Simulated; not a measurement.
The gradient vanishes at this geometry of C2H4Ge (drawn as [CH]1=[CH][GeH2]1).

```xyz
7

C     -0.6916    -0.8128     0.0000
C      0.6916    -0.8128     0.0000
Ge     0.0000     0.9650     0.0000
H     -1.3727    -1.6726     0.0000
H      1.3727    -1.6726     0.0000
H     -1.2071     2.0029     0.0000
H      1.2071     2.0029     0.0000
```
Charge 0, spin multiplicity 1.

Task: Minimum or saddle, according to PBE0/def2-TZVP, restricted as run?

Result: First-order saddle, 1045i cm⁻¹. Harmonic wavenumbers (cm⁻¹): 1045i, 152, 510, 652, 659, 695, 984, 1053, 1070, 1208, 1427, 1802, 1923, 3024, 3049. The lowest imaginary mode moves mainly H7, H6. Stepping along it and relaxing lowers the energy by 57.0 kcal/mol: the bonds are kept (that point against this one: C–C 1.32 against 1.38 Å; Ge–H 1.53 against 1.59 Å; sorted bond angles differing by up to 32°; C–C–Ge–H torsions 102° against 0/180°), and the point group is then C2v (minimum). The multiplicity was held at 1; other spin states were not compared, and one may lie lower.
